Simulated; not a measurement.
Trend from Rf to Hs: ionisation energy by Delta-SCF between NIST ground configurations, and size. Method: Dirac Kohn-Sham, PBE, spin-unpolarised, spherical densities, point nucleus; open shells fill j = l - 1/2 first; computed with a radial shooting solver on a logarithmic mesh with Libxc functionals.

| species | configuration | configuration of the ion | IE (eV) | NIST (eV) | kind | -e(HOMO) (eV) | outermost | <r> outermost (bohr) | r at 0.001 e/bohr^3 (bohr) |
|---|---|---|---|---|---|---|---|---|---|
| Rf | [Rn] 5f14 6d2 7s2 | [Rn] 5f14 6d1 7s2 | 5.980 | 6.02 | theory | 2.386 (6d3/2) | 7s1/2 | 3.31 | 4.96 |
| Db | [Rn] 5f14 6d3 7s2 | [Rn] 5f14 6d2 7s2 | 7.022 | 6.8 | theory | 3.186 (6d3/2) | 7s1/2 | 3.16 | 4.88 |
| Sg | [Rn] 5f14 6d4 7s2 | [Rn] 5f14 6d3 7s2 | 8.024 | 7.8 | semi-emp. | 3.964 (6d3/2) | 7s1/2 | 3.03 | 4.79 |
| Bh | [Rn] 5f14 6d5 7s2 | [Rn] 5f14 6d4 7s2 | 7.437 | 7.7 | semi-emp. | 3.403 (6d5/2) | 7s1/2 | 2.90 | 4.71 |
| Hs | [Rn] 5f14 6d6 7s2 | [Rn] 5f14 6d5 7s2 | 8.358 | 7.6 | semi-emp. | 4.122 (6d5/2) | 7s1/2 | 2.79 | 4.63 |

Reference values: NIST Atomic Spectra Database (exp. = measured, semi-emp. = semi-empirical, theory = theoretical value adopted there). Spin polarisation and multiplet splitting are left out, so open shells lie too high by an amount that depends on their filling.

Beside tabulated values, note that spin-unpolarised runs miss the spin-polarisation part of the exchange energy of open shells.

Time and hardware: 10 timed runs behind this took 0.21 to 0.23 s of wall time each (median 0.21 s), on one thread (processor not recorded).
